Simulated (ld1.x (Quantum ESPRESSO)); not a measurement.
**Building the TM potential for Pu (PBE, scalar-relativistic).**

ld1.x (Quantum ESPRESSO) 7.5 input, shortened:

```
&input
   title='Pu', zed=94., rel=1, dft='PBE', iswitch=3,
   config='[Rn] 5f6 6d0.5 7s1.5 7p0'
 /
 &inputp
   pseudotype=2, tm=.true., lloc=1,
   nlcc=.false.
 /
4
6S  1  0   2.00   0.00  1.65  1.65  0.0
6D  3  2   0.50   0.00  4.05  4.05  0.0
5F  4  3   6.00   0.00  1.30  1.30  0.0
6P  2  1   6.00   0.00  2.85  2.85  0.0
 &test
   configts(1)='5f6 6s2 6p6 6d0.5 7s1.5 7p0'
 /
```

Occupied shells without a wave of their own: 7s. They enter only through the test configuration that unscreens the potential.

All-electron outer shells of the reference configuration (PBE, scalar-relativistic, ld1.x):

```
shell  level (eV)  outermost node (bohr)  outermost maximum (bohr)
   5p     -222.77                   0.39                      0.67
   5d     -105.73                   0.41                      0.76
   6s      -48.73                   0.75                      1.29
   6p      -22.12                   0.85                      1.56
   7s       -3.76                   1.69                      3.51
   5f       -1.72                   0.42                      0.99
   6d       -1.19                   1.03                      2.51
   7p       -0.95                   2.19                      5.31
```

Task: Does this generation succeed?

Result: No. ld1.x (Quantum ESPRESSO) 7.5 stopped with "run_pseudo: Errors in PS-KS equation": the pseudo-atom solver did not find the valence states with the expected number of nodes, which is the usual sign of a ghost state. Before that it printed "Warning: n=2, l=0 expected 1 nodes, found 2".

The calculation behind this lasted 1.5 s of wall time on one thread (processor not recorded).
